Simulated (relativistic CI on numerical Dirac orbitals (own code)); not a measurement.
# Electric-dipole transitions in Bh³⁵⁺

These numbers are calculated, not measured: Dirac-Coulomb-Breit CI, separate exchange-only KLI orbitals for each configuration, model QED, unscaled Slater integrals (own radial code, finite nucleus).

Configuration list (outside the closed core [Kr] 4d10 4f14): 5s2.5p6.5d4, 5s2.5p6.5d3.5f, 5s2.5p5.5d5, 5s2.5p6.5d3.5g, 5s2.5p6.5d3.6s, 5s.5p6.5d5, 5s2.5p6.5d2.5f.6s, 5s2.5p6.5d3.6p, 5s.5p6.5d4.5f, 5s2.5p6.5d2.6s.6p, 5s2.5p6.5d3.6d, 5s2.5p6.5d2.6s2, 5s2.5p6.5d.5f.6s2, 5s2.5p6.5d.5g.6s2, 5s2.5p6.5d.6s2.6p, 5p6.5d6, 5p5.5d7. Double excitations out of closed p, d and f shells are left out; levels of such configurations are missing from the list, as are those of other unlisted configurations, and high levels can miss mixing partners.

```csv
λ vac (nm),Lower,Upper,A (s⁻¹),gf,Branching (%)
5.1368,5s2.5p6.5d4 5D_1 [2],5s2.5p6.5d3.5f 3P°_2 [200],1.86e+12,3.68e+00,46.8
5.1422,5s2.5p6.5d4 3P_0 [1],5s2.5p6.5d3.5f 3D°_1 [112],6.13e+12,7.29e+00,99.9
5.1550,5s2.5p6.5d4 5D_1 [2],5s2.5p6.5d3.5f 5D°_0 [197],6.17e+12,2.46e+00,99.8
5.1707,5s2.5p6.5d4 5D_1 [2],5s2.5p6.5d3.5f 3F°_2 [194],7.27e+11,1.46e+00,31.5
5.1994,5s2.5p6.5d4 5D_1 [2],5s2.5p6.5d3.5f 5P°_1 [192],2.30e+12,2.79e+00,68.2
5.2108,5s2.5p6.5d4 5D_1 [2],5s2.5p6.5d3.5f 3D°_2 [190],6.00e+11,1.22e+00,34.8
5.2192,5s2.5p6.5d4 5D_1 [2],5s2.5p6.5d3.5f 3P°_1 [188],1.17e+12,1.43e+00,70.4
5.2452,5s2.5p6.5d4 5D_2 [4],5s2.5p6.5d3.5f 3P°_2 [200],5.37e+11,1.11e+00,13.5
5.2669,5s2.5p6.5d4 3F_3 [5],5s2.5p6.5d3.5f 3P°_2 [200],5.54e+11,1.15e+00,13.9
5.3026,5s2.5p6.5d4 3F_3 [5],5s2.5p6.5d3.5f 3F°_2 [194],9.74e+11,2.05e+00,42.2
5.3447,5s2.5p6.5d4 3F_3 [5],5s2.5p6.5d3.5f 3D°_2 [190],3.93e+11,8.42e-01,22.8
5.3544,5s2.5p6.5d4 5D_2 [4],5s2.5p6.5d3.5f 3G°_3 [184],5.39e+11,1.62e+00,31.2
5.5765,5s2.5p6.5d4 5D_1 [2],5s2.5p6.5d3.5f 1D°_2 [138],4.73e+11,1.10e+00,38.6
5.6183,5s2.5p6.5d4 3F_4 [3],5s2.5p6.5d3.5f 3G°_3 [147],4.27e+11,1.42e+00,50.8
5.7031,5s2.5p6.5d4 3F_4 [3],5s2.5p6.5d3.5f 3D°_3 [134],4.04e+11,1.38e+00,61.7
5.7044,5s2.5p6.5d4 5D_2 [4],5s2.5p6.5d3.5f 1D°_2 [138],4.30e+11,1.05e+00,35.1
5.9517,5s2.5p6.5d4 3H_4 [8],5s2.5p6.5d3.5f 3F°_4 [193],2.43e+11,1.16e+00,13.6
5.9616,5s2.5p6.5d4 5D_3 [9],5s2.5p6.5d3.5f 3F°_4 [193],2.81e+11,1.35e+00,15.7
6.0057,5s2.5p6.5d4 3H_5 [10],5s2.5p6.5d3.5f 3F°_4 [193],4.48e+11,2.18e+00,25.1
6.0101,5s2.5p6.5d4 3H_4 [8],5s2.5p6.5d3.5f 3G°_5 [186],3.63e+11,2.16e+00,19.7
6.0339,5s2.5p6.5d4 3G_4 [14],5s2.5p5.5d5 3F°_3 [199],3.71e+11,1.42e+00,47.0
6.0540,5s2.5p6.5d4 3G_4 [14],5s2.5p6.5d3.5f 1F°_3 [195],5.07e+11,1.95e+00,35.5
6.0652,5s2.5p6.5d4 3H_5 [10],5s2.5p6.5d3.5f 3G°_5 [186],6.50e+11,3.94e+00,35.3
6.1017,5s2.5p6.5d4 1I_6 [11],5s2.5p6.5d3.5f 3G°_5 [186],7.21e+11,4.43e+00,39.1
6.1450,5s2.5p6.5d4 3H_5 [10],5s2.5p6.5d3.5f 3K°_6 [179],2.84e+11,2.09e+00,53.0
6.1665,5s2.5p6.5d4 5D_1 [2],5s2.5p6.5d3.5f 3P°_2 [77],3.72e+11,1.06e+00,51.5
6.1825,5s2.5p6.5d4 1I_6 [11],5s2.5p6.5d3.5f 3K°_6 [179],2.51e+11,1.87e+00,47.0
6.1939,5s2.5p6.5d4 3H_4 [8],5s2.5p6.5d3.5f 3I°_5 [168],2.15e+11,1.36e+00,40.2
6.2016,5s2.5p6.5d4 1I_6 [11],5s2.5p6.5d3.5f 3H°_5 [176],3.17e+11,2.01e+00,58.4
6.2017,5s2.5p6.5d4 5D_3 [9],5s2.5p6.5d3.5f 5G°_4 [169],2.18e+11,1.13e+00,36.5
6.2325,5s2.5p6.5d4 1I_6 [11],5s2.5p6.5d3.5f 3K°_7 [173],3.81e+11,3.33e+00,99.9
6.2537,5s2.5p6.5d4 5D_2 [4],5s2.5p6.5d3.5f 3F°_3 [79],2.35e+11,9.66e-01,50.3
6.2678,5s2.5p6.5d4 3F_4 [17],5s2.5p6.5d3.5f 3F°_4 [193],3.89e+11,2.06e+00,21.8
6.2823,5s2.5p6.5d4 3F_3 [5],5s2.5p6.5d3.5f 3G°_4 [80],2.54e+11,1.35e+00,69.6
6.2913,5s2.5p6.5d4 1I_6 [11],5s2.5p6.5d3.5f 3I°_5 [168],2.25e+11,1.47e+00,41.9
6.3233,5s2.5p6.5d4 5D_2 [4],5s2.5p6.5d3.5f 3P°_2 [77],2.50e+11,7.50e-01,34.7
6.3371,5s2.5p6.5d4 1I_6 [11],5s2.5p6.5d3.5f 3I°_6 [167],2.35e+11,1.84e+00,67.4
6.3434,5s2.5p6.5d4 3F_4 [3],5s2.5p6.5d3.5f 3H°_5 [76],2.66e+11,1.77e+00,99.6
6.3934,5s2.5p6.5d4 3H_5 [10],5s2.5p6.5d3.5f 3I°_5 [154],1.69e+11,1.14e+00,45.3
6.4255,5s2.5p6.5d4 3F_4 [3],5s2.5p5.5d5 1F°_3 [74],3.97e+11,1.72e+00,75.5
6.4544,5s2.5p6.5d4 5D_2 [4],5s2.5p5.5d5 3D°_1 [73],4.63e+11,8.67e-01,76.1
6.4568,5s2.5p6.5d4 3F_3 [5],5s2.5p5.5d5 3D°_2 [75],4.74e+11,1.48e+00,89.9
6.4876,5s2.5p6.5d4 3F_4 [3],5s2.5p5.5d5 3F°_3 [71],1.75e+11,7.73e-01,50.8
6.5116,5s2.5p6.5d4 3F_4 [3],5s2.5p5.5d5 3F°_4 [69],3.31e+11,1.89e+00,84.5
6.6035,5s2.5p6.5d4 3P_0 [1],5s2.5p5.5d5 3D°_1 [38],3.28e+11,6.43e-01,96.0
```

Terms are leading LS components. Brackets give the number of a level in order of energy, since labels repeat. The list gives strong lines, with weight on those to low levels, without lines whose two gauges differ by over a factor of 2.5, among the lowest 200 of 2221 levels, so that lines to higher ones, which can be the strongest, are missing. Levels whose partners in the same complex of configurations lie outside the list can be far off, and so can their lines. Rates are taken at the computed energies, electric ones in the length gauge.

At this charge energies of transitions that change n are usually good to better than 1 %, and those within a shell (Δn = 0) to a few per cent. Terms inside the open d or f shell come out 10 to 20 % too wide with unscaled integrals.

LS names give the leading component of a level, which can be under half, so a name can repeat, a term be missing and a line seem to break the LS rules.

Time and hardware: the calculation behind this took 1.8 s of wall time on one thread of Intel Xeon 6975P-C (Granite Rapids). The host was shared with other jobs, which can slow a run.
